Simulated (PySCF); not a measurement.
C6H5N.
Numbering: `[CH3:1]/[CH:2]=[CH:3]/[C:4]#[C:5][C:6]#[N:7]` (hydrogens: H8, H9, H10 on C1; H11 on C2; H12 on C3)

Cartesian coordinates in Å at the GFN2-xTB level; atoms count from 1:
```xyz
12
C6H5N angstrom
C     -2.3462    0.6074    0.3694
C     -0.9312    0.2838    0.6836
C     -0.0268   -0.0754   -0.2306
C      1.3038   -0.3737    0.0807
C      2.4634   -0.6297    0.3316
C      3.7569   -0.9216    0.6218
N      4.8529   -1.1706    0.8697
H     -2.5754    1.6249    0.6869
H     -2.5484    0.5142   -0.6950
H     -3.0131   -0.0593    0.9162
H     -0.6428    0.3531    1.7246
H     -0.2919   -0.1539   -1.2785
```

The closed-shell SCF was solved with PySCF and density fitting under several settings on one GFN2-xTB geometry (grid level 2 and gas phase unless stated).

```csv
settings,basis functions,SCF cycles,E (Eh),HOMO (eV),LUMO (eV),dipole (D)
PBE0/pcSseg-1,144,14,-285.9192,-7.50,-2.03,6.16
PBE0/def2-SVPD,180,14,-285.7532,-7.49,-2.04,6.20
"revPBE/6-311+G(2d,p)",219,17,-286.3122,-6.41,-2.81,6.18
```

**Question.** Estimate the row for these settings: LC-wPBE/MINI.

**Answer.** 
```csv
settings,basis functions,SCF cycles,E (Eh),HOMO (eV),LUMO (eV),dipole (D)
LC-wPBE/MINI,40,13,-283.7218,-12.50,-2.09,5.12
```

**Question.** Over all rows, what range does the HOMO–LUMO gap span?

**Answer.** From 3.60 eV (revPBE/6-311+G(2d,p)) to 10.41 eV (LC-wPBE/MINI). The functional of the narrowest has no exact exchange, that of the widest range-separated exact exchange.

**Question.** And the dipole moment?

**Answer.** From 5.12 D (LC-wPBE/MINI) to 6.20 D (PBE0/def2-SVPD); the largest is 1.21 times the smallest, and the median is 6.17 D.

**Question.** Compare two rows with the functional PBE0: PBE0/pcSseg-1 and PBE0/def2-SVPD. Which energy is lower, and by how much?

**Answer.** PBE0/pcSseg-1 (144 functions) lies 0.1660 Eh or 104 kcal/mol below PBE0/def2-SVPD (180 functions). The smaller set gives the lower energy; the two sets aren't nested, so the variational bound doesn't order them by size.

Whole jobs, the steps after the SCF included, on one thread, Intel Xeon at 2.50 GHz (x86_64), shared host:

| settings | work after the SCF | wall time | peak memory |
| --- | --- | --- | --- |
| PBE0/pcSseg-1 | shieldings, charges and field gradients | 30 s | 0.80 GiB |
| PBE0/def2-SVPD | 6 singlets by full TDDFT, 2 Tamm–Dancoff triplets, polarisability | 43 s | 0.86 GiB |
| revPBE/6-311+G(2d,p) | 25 singlets by full TDDFT, 5 Tamm–Dancoff triplets, polarisability | 89 s | 0.69 GiB |
| LC-wPBE/MINI | shieldings, charges and field gradients | 14 s | 0.37 GiB |

Cycle counts include a coarse-grid stage where the run had one. All basis functions are spherical, in the Pople sets too.
